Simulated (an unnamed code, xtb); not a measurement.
One start relaxed at several levels (xtb for GFN2-xTB, else the unnamed code in def2-TZVP; the unnamed code runs restricted): [B7]+, start arrangement: centred hexagon.

```xyz
7

B      0.0000     0.0000     0.0000
B     -0.0916     1.2772    -1.1723
B     -1.4735     0.8977    -0.1924
B     -1.3819    -0.3796     0.9800
B      0.0916    -1.2772     1.1723
B      1.4735    -0.8977     0.1924
B      1.3819     0.3796    -0.9800
```
Charge +1, spin multiplicity 1.

The start has about D6h symmetry, which a relaxation tends to keep; saddle points are then followed down their imaginary modes, and whether a run stops on one can hang on numerical noise. Bonds are judged by distance (1.2 times the sum of covalent radii, 1.32 for bridging hydrogen, 1.5 where pieces are held stiffly; atoms across a flat four-ring of two O, N, S or halogen bridges, and doubly bridged s-block atoms, are not joined).

```tsv
level	first stationary point	lowering from it (kcal/mol)	final structure	point group	B–B bonds (Å)	lowest mode (cm⁻¹)	rough cost (core-s, shared machine)
GFN2-xTB	first-order saddle, 744i cm⁻¹	45.9	network as at the start; three-dimensional, 12 bonds (6 B with 3 neighbours, 1 B with 6 neighbours)	C6v	1.540 to 1.760	230	-
PBE0-D3(BJ)	first-order saddle, 467i cm⁻¹	20.6	network as at the start; three-dimensional, 12 bonds (6 B with 3 neighbours, 1 B with 6 neighbours)	C6v	1.580 to 1.740	305	300
```

The multiplicity was held at 1; other spin states were not compared, and one may lie lower.
GFN2-xTB: Another start of this set ends 4.48 kcal/mol lower at this level (planar, 11 bonds (2 B with 2 neighbours, 2 B with 3 neighbours, 3 B with 4 neighbours); C2v).
